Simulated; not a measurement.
Reactions of CH3ClO2Si, SMILES `O[Si]1(Cl)CO1`.

Isolated molecules relaxed with PBE0-D4/def2-TZVP; ΔE leaves out vibrations. CCSD(T)/CBS adds triple-zeta CCSD(T) − MP2 to the extrapolated MP2 energy (def2 sets, frozen cores). Double bonds are as drawn, so ΔE can hold a change between cis and trans. DFT in def2-TZVPP. def2 core potentials past Kr. For Br, Ga, Ge, Mg, Se, Sn outer-core shells are correlated without core-valence functions, which leaves a few kJ/mol of doubt a bond. Scalar relativity is left out up to krypton. Each species was taken in one conformer, which may not be the lowest.

| reaction | CCSD/CBS(def2) (kJ/mol) | MP2/CBS(def2) (kJ/mol) | PBE-D4 (kJ/mol) |
| --- | --- | --- | --- |
| `O[Si]1(Cl)CO1` + `FC(F)(Br)Br` → `O[Si]1(F)CO1` + `FC(Cl)(Br)Br` | -27 | -35 | -12 |
| `O[Si]1(Cl)CO1` + `C[O][GaH][SeH]` → `CO[Si]1(Cl)CO1` + `[OH][GaH][SeH]` | -4 | -5 | -4 |
| `O[Si]1(Cl)CO1` + `[F][Mg][O][SiH3]` → `[SiH3]O[Si]1(Cl)CO1` + `[OH][Mg][F]` | 18 | 18 | 18 |
| `O[Si]1(Cl)CO1` + `F[SiH](Cl)O[SiH3]` → `O[Si]1(O[SiH3])CO1` + `F[SiH](Cl)Cl` | 6 | 7 | 7 |
| `O[Si]1(Cl)CO1` + `CCS` → `Cl[SiH]1CO1` + `CC(O)S` | 189 | 193 | 171 |
| `O[Si]1(Cl)CO1` + `[F][Ga]([F])[Br]` → `F[Si]1(Cl)CO1` + `[OH][Ga]([F])[Br]` | -14 | -14 | -11 |
| `O[Si]1(Cl)CO1` + `C[B](C)[SnH3]` → `O[Si]1([SnH3])CO1` + `CB(C)Cl` | -29 | -30 | -43 |
| `O[Si]1(Cl)CO1` + `CC(C)BO` → `O[Si]1(O)CO1` + `CC(C)BCl` | 25 | 25 | 34 |
| `O[Si]1(Cl)CO1` + `[CH3][GeH]([NH2])[SH]` → `O[Si]1(S)CO1` + `[CH3][GeH]([NH2])[Cl]` | -9 | -9 | -12 |
| `O[Si]1(Cl)CO1` + `C/C=C\[NH][AlH2]` → `[AlH2][NH][Si]1(Cl)CO1` + `C/C=C/O` | 45 | 50 | 44 |

Give the CCSD(T)/CBS values in the same order. (Best estimate.)

The calculation gave: -28, -4, 19, 6, 186, -14, -31, 26, -9, 45 kJ/mol.

Largest T1 diagnostic: 0.014, for `O[Si]1([SnH3])CO1`.

Wall times of runs on species here (4 to 14 atoms): PBE-D4/def2-TZVPP single point (31 runs), 0.65 to 4.9 s each on 2 to 4 threads, plus one NVIDIA H100 GPU for one of the runs; CCSD(T)/def2-TZVPP single point (31 runs), 2.8 s to 6.2 min each on 2 to 4 threads, plus one NVIDIA H100 GPU for one of the runs. They ran on various AMD EPYC, Arm Neoverse and Intel Xeon processors (where recorded). Some hosts and some GPUs were shared, and the program was a development build.
